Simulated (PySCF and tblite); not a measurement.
The numbers below are computed, except where a source is named.
5 regioisomers of C8H5FOS:

```json
{"isomer": "A", "SMILES": "[OH:1][c:2]1[cH:3][c:4]2[cH:5][c:6]([F:7])[cH:8][cH:9][c:10]2[s:11]1"}
{"isomer": "B", "SMILES": "[OH:1][c:2]1[s:3][c:4]2[cH:5][cH:6][cH:7][cH:8][c:9]2[c:10]1[F:11]"}
{"isomer": "C", "SMILES": "[OH:1][c:2]1[cH:3][c:4]2[s:5][cH:6][cH:7][c:8]2[cH:9][c:10]1[F:11]"}
{"isomer": "D", "SMILES": "[OH:1][c:2]1[c:3]([F:4])[cH:5][cH:6][c:7]2[s:8][cH:9][cH:10][c:11]12"}
{"isomer": "E", "SMILES": "[OH:1][c:2]1[cH:3][cH:4][c:5]2[s:6][c:7]([F:8])[cH:9][c:10]2[cH:11]1"}
```

Protocol: conformer search, at most 2 conformers an isomer, GFN2-xTB geometries, energies PBE0/def2-SVP (IEF-PCM, dimethylsulfoxide) (D3(BJ) added where defined), GIAO shieldings KT2/pcSseg-1 (IEF-PCM, dimethylsulfoxide), weights at 298.15 K with GFN2-xTB thermal terms. Programs: PySCF with density fitting and tblite.

Problem. What shifts does each isomer give (ppm)?

Solution. 
A: ¹H (against TMS): 7.70 (H9, 1H), 7.38 (H5, 1H), 7.02 (H8, 1H), 6.56 (H3, 1H). ¹³C (against TMS): 165.2 (C2), 162.8 (C6), 135.1 (C4), 125.5 (C10), 119.4 (C9), 106.1 (C8), 103.4 (C5), 97.9 (C3).

B: ¹H (against TMS): 7.75 (H5, 1H), 7.69 (H8, 1H), 7.53 (H7, 1H), 7.37 (H6, 1H). ¹³C (against TMS): 145.8 (C2), 136.4 (C10), 124.1 (C9), 121.3 (C4), 120.8 (C7), 119.1 (C5), 118.6 (C6), 113.2 (C8).

C: ¹H (against TMS): 7.87 (H9, 1H), 7.70 (H3, 1H), 7.38 (H7, 1H), 7.22 (H6, 1H). ¹³C (against TMS): 152.0 (C10), 141.9 (C2), 133.1 (C4), 127.7 (C8), 123.7 (C6), 119.9 (C7), 106.1 (C9), 105.4 (C3).

D: ¹H (against TMS): 7.67 (H10, 1H), 7.52 (H6, 1H), 7.40 (H9, 1H), 7.40 (H5, 1H). ¹³C (against TMS): 150.1 (C3), 139.0 (C2), 133.8 (C7), 125.2 (C9), 124.2 (C11), 115.9 (C10), 109.5 (C6), 109.0 (C5).

E: ¹H (against TMS): 7.68 (H4, 1H), 7.29 (H11, 1H), 6.97 (H3, 1H), 6.84 (H9, 1H). ¹³C (against TMS): 170.7 (C7), 153.7 (C2), 131.7 (C10), 121.1 (C5), 119.4 (C4), 108.4 (C3), 103.8 (C11), 101.5 (C9). H not on carbon is left out.

Other tautomers (keto or thione forms) aren't considered and may dominate. H on N, O and S are left out: they exchange, and hydrogen bonds move them by several ppm. Shifts are unscaled: against experiment ¹³C can be off by 15 ppm or more and ¹H by 0.8 ppm. The search found a single conformer for at least one isomer; other rotamers may be missing.

Cost: the calculation behind this (16 atoms in its input) took 15 min (wall time) on one thread of Arm Neoverse N1, with a peak memory of 1.2 GiB. The host was shared with other jobs, which can slow a run.
